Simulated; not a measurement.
The numbers below are computed, except where a source is named.
Correlation energies from several functionals, in hartree. Species: Te+ [Kr] 4d10 5s2 5p3; Tl+ [Hg]. Level of theory: non-relativistic Kohn-Sham, exchange-only LDA, spin-polarised, spherical densities, point nucleus (a radial shooting solver on a logarithmic mesh with Libxc functionals). Every spin shell is full or empty, so the densities are truly spherical. Functionals are evaluated on that one density, not self-consistently.

| functional | Te+ | Tl+ |
|---|---|---|
| PW92 | -4.8937 | -8.3917 |
| VWN5 | -4.9155 | -8.4258 |
| PZ | -4.8905 | -8.3989 |
| Chachiyo | -4.8288 | -8.3004 |
| PW91 | -2.9527 | -5.2997 |
| AM05 | -4.5636 | -7.9093 |
| OP (B88) | -2.5013 | -4.2857 |
| TPSS | -2.7317 | -4.9388 |
| revTPSS | -2.7644 | -4.9805 |
| r2SCAN | -2.7476 | -4.9948 |
| B95 | -3.3332 | -6.1343 |

Timing: of two timed runs behind this, the shorter needed 0.33 s of wall time and the longer 0.46 s, on one thread (processor not recorded).
